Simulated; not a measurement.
Reactions of C2H8SiTe (`CC([SiH3])[TeH]`).

Isolated molecules relaxed with PBE0-D4/def2-TZVP; ΔE leaves out vibrations. CCSD(T)/CBS is the MP2 limit (def2-TZVPP, def2-QZVPP) plus CCSD(T) − MP2 in def2-TZVPP, frozen cores. This one scheme is used for every species. DFT in def2-TZVPP. def2 core potentials past Kr. For As, Ge, Te outer-core shells are correlated without core-valence functions, which leaves a few kJ/mol of doubt a bond. Scalar relativity is left out up to krypton. Each species was taken in one conformer, which may not be the lowest.

```csv
reaction,CCSD(T)/CBS(def2) (kJ/mol)
`CC([SiH3])[TeH]` + `C[SiH](N)BF` → `C[SiH](N)[TeH]` + `CC([SiH3])BF`,?
`CC([SiH3])[TeH]` + `O[SiH2]F` → `O[SiH](F)[TeH]` + `CC[SiH3]`,-83
`CC([SiH3])[TeH]` + H–F → `F[SiH3]` + `CC[TeH]`,?
`CC([SiH3])[TeH]` + `[CH3][ZnH]` → `[CH3][Zn][TeH]` + `CC[SiH3]`,?
`CC([SiH3])[TeH]` + `[SH][GeH3]` → `[SiH3][S][GeH3]` + `CC[TeH]`,-64
`CC([SiH3])[TeH]` + `CO[SiH](O)F` → `CO[SiH](F)O[SiH3]` + `CC[TeH]`,-104
`CC([SiH3])[TeH]` + `CN[AsH]C` → `C[AsH]N[SiH3]` + `CC(C)[TeH]`,-101
`CC([SiH3])[TeH]` + `C#CCCCl` → `C#CC[TeH]` + `CC([SiH3])CCl`,10
`CC([SiH3])[TeH]` + `C=C(C)OC` → `C=C([SiH3])OC` + `CC(C)[TeH]`,19
`CC([SiH3])[TeH]` + `CO[CH2][AlH][CH3]` → `CO[CH2][AlH][SiH3]` + `CC(C)[TeH]`,29
```

(1) Fill in the missing values. (An estimate is asked.)

Largest T1 diagnostic: 0.014, for `[CH3][ZnH]`.

Answers

(1) The program gave: `CC([SiH3])[TeH]` + `C[SiH](N)BF` → `C[SiH](N)[TeH]` + `CC([SiH3])BF`: -149.6 kJ/mol; `CC([SiH3])[TeH]` + H–F → `F[SiH3]` + `CC[TeH]`: -125.6 kJ/mol; `CC([SiH3])[TeH]` + `[CH3][ZnH]` → `[CH3][Zn][TeH]` + `CC[SiH3]`: -158.7 kJ/mol.

Wall times of runs on species here (2 to 14 atoms): PBE0-D4/def2-TZVPP single point (26 runs), 0.15 to 8 s each on 2 to 4 threads, plus one NVIDIA H100 GPU for one of the runs; CCSD(T)/def2-TZVPP single point (24 runs), 0.25 s to 18 min each on 2 to 4 threads, plus one NVIDIA H100 GPU for one of the runs. They ran on various AMD EPYC, Arm Neoverse and Intel Xeon processors (where recorded). Some hosts and some GPUs were shared, so the times are rough. The program was a development build.
